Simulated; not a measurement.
Results of a calculation; reference values are marked as such.
Ac69+, 20 electrons, occupied as [Ar] 3d2 (the NIST ground configuration). Level of theory: non-relativistic Kohn-Sham, SCAN, spin-polarised, spherical densities, point nucleus; open shells are filled with parallel spins first (spin-orbit coupling, left out, can overturn this in heavy ions); meta-GGA in the generalised Kohn-Sham scheme; relativity is left out, which matters for an element this heavy (a radial shooting solver on a logarithmic mesh with Libxc functionals).

Normalised radial functions P(r) = r R(r), r in bohr:

r	2p down	3s up	3p up
0.0008699	0.0102	0.2319	0.0056
0.001208	0.0194	0.3122	0.0106
0.001676	0.0365	0.4150	0.0200
0.002327	0.0684	0.5420	0.0375
0.00323	0.1267	0.6899	0.0694
0.004449	0.2276	0.8419	0.1245
0.006176	0.4063	0.9760	0.2220
0.008573	0.7045	1.0324	0.3834
0.0119	1.1728	0.9256	0.6336
0.01652	1.8464	0.5565	0.9824
0.02293	2.6933	-0.1274	1.3870
0.03158	3.5177	-0.9853	1.6864
0.04384	4.0149	-1.6503	1.5980
0.06086	3.7647	-1.4394	0.7663
0.08449	2.6961	0.0216	-0.8203
0.1173	1.3355	1.9991	-2.3944
0.1615	0.4160	2.8426	-2.7751
0.2242	0.0637	1.9527	-1.7644
0.3113	0.0038	0.6415	-0.5654
0.4321	0.0001	0.0843	-0.0749

2p down: eigenvalue -20901 eV, 0 radial nodes, <r> = 0.0595 bohr, 90 % of the charge inside 0.0957 bohr. 3s up: eigenvalue -8606.9 eV, 2 radial nodes at r = 0.0218, 0.0842 bohr, <r> = 0.167 bohr, 90 % of the charge inside 0.242 bohr. 3p up: eigenvalue -8397.1 eV, 1 radial node at r = 0.0723 bohr, <r> = 0.158 bohr, 90 % of the charge inside 0.233 bohr.

Empty levels of this run are not shown, since the potential may be unsettled where no density lies.

Time and hardware: the calculation behind this took 0.14 s of wall time on one thread (processor not recorded).
